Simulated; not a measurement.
A set of 12 reactions (ligand exchange), with CCSD(T)/CBS values in kJ/mol:

| reaction | ΔE |
| --- | --- |
| `NB1CO1` + `BO` → `BOB1CO1` + NH₃ | 12.6 |
| `CO[BH][ZnH]` + H–F → `COBF` + `[ZnH2]` | -170.1 |
| `BC(O)(F)Cl` + `B[SiH2]O` → `BO[SiH2]B` + `OC(F)Cl` | -170.4 |
| `P[O][SbH2]` + `N=C(F)F` → `FC(F)=NP` + `[OH][SbH2]` | 16.9 |
| `C=C=C(O)[SiH3]` + `CN[SiH2]Cl` → `CN([SiH3])[SiH2]Cl` + `C=C=CO` | -48.0 |
| `C[O][SnH]([F])[O][SiH3]` + H–F → `[F][SnH]([F])[O][SiH3]` + CH₃OH | -22.3 |
| `[SiH3]NP` + H₂Se → `P[SeH]` + `N[SiH3]` | -32.8 |
| `[CH3][GeH3]` + `NC=O` → `O=C[NH][GeH3]` + CH₄ | -35.2 |
| `N[Si](N)(N)Cl` + HBr → `N[Si](N)(Cl)Br` + NH₃ | -41.0 |
| `CC[Si]O[SiH3]` + `N=C(O)CO` → `OC/C(O)=N\[SiH3]` + `CC[Si]O` | 45.3 |
| `C=C=C(O)[SiH3]` + `[OH][AlH][CH2]F` → `F[CH2][AlH][O][SiH3]` + `C=C=CO` | -102.7 |
| `[NH2][GeH2][Si](N)(O)O` + H–F → `N[Si](O)(O)F` + `[NH2][GeH3]` | -159.2 |

Isolated molecules relaxed with PBE0-D4/def2-TZVP; ΔE leaves out vibrations. CBS: MP2 limit from def2 TZ/QZ plus the TZ coupled-cluster correction, frozen cores. This one scheme is used for every species. Functionals use def2-TZVPP. B3LYP here is the variant with VWN-RPA as its local correlation; programs differ in this. Elements past krypton have def2 core potentials. For Br, Ge, Sb, Se, Sn outer-core shells are correlated without core-valence functions, which leaves a few kJ/mol of doubt a bond. Scalar relativity is left out up to krypton. Each species was taken in one conformer, which may not be the lowest. Close contacts that the SMILES don't draw, and that count in the energies: O···B 1.81 Å in `BC(O)(F)Cl`.

Problem. Give the mean, mean absolute and largest difference (level minus CCSD(T)/CBS, kJ/mol) for: PBE0-D4, ωB97X-V, ωB97M-V, B2PLYP, PBE, PBE0, B3LYP, HF/def2-TZVPP, SCS-MP2/def2-TZVPP, CCSD/def2-TZVPP, HF/def2-QZVPP, SCS-MP2/def2-QZVPP, HF/CBS(def2), MP2/CBS(def2). (An estimate is asked.)

Solution. The calculation gave: 
```
             level   mean  mean absolute  largest
           PBE0-D4    1.2            6.1     10.8
           ωB97X-V   -1.2            4.1    -11.9
           ωB97M-V   -1.2            4.4    -12.1
            B2PLYP   -2.9            5.1    -13.3
               PBE    2.4           10.3    -13.9
              PBE0    0.1            6.8    -12.5
             B3LYP   -3.3            7.5    -17.5
     HF/def2-TZVPP  -12.2           18.2    -43.6
SCS-MP2/def2-TZVPP   -2.3            4.0    -10.7
   CCSD/def2-TZVPP   -1.6            4.3    -10.9
     HF/def2-QZVPP  -12.7           19.5    -46.4
SCS-MP2/def2-QZVPP   -2.3            3.4     -9.8
      HF/CBS(def2)  -12.8           19.7    -46.8
     MP2/CBS(def2)   -0.4            2.0     -6.1
```

The largest T1 diagnostic in the set is 0.016, for `[ZnH2]` (customary mark 0.02).

CCSD(T)/CBS is a level of theory with its own doubt, and the functionals carry their triple-zeta basis error, so these figures describe this set and don't rank the functionals.

Wall-clock times of runs on species here (2 to 14 atoms): PBE0-D4/def2-TZVPP single point (43 runs), 0.15 to 7 s each on 2 to 4 threads, plus one NVIDIA H100 GPU for 3 of the runs; wB97X-V/def2-TZVPP single point (43 runs), 0.4 to 11 s each on 2 to 4 threads, plus one NVIDIA H100 GPU for 3 of the runs; wB97M-V/def2-TZVPP single point (43 runs), 0.55 to 16 s each on 2 to 4 threads, plus one NVIDIA H100 GPU for 3 of the runs; MP2/def2-QZVPP single point (32 runs), 4.6 to 33 s each on 2 to 4 threads, plus one NVIDIA H100 GPU for 3 of the runs; PBE0-D4/def2-TZVP relaxation (43 runs), 0.76 s to 3.1 min each on 2 to 4 threads, plus one NVIDIA H100 GPU for 3 of the runs; PBE0-D4/def2-TZVP vibrational analysis (37 runs), 1.2 s to 3 min each on 2 to 4 threads. They ran on various AMD EPYC, Arm Neoverse and Intel Xeon processors (where recorded). Some hosts and some GPUs were shared with other jobs. The program was a development build.
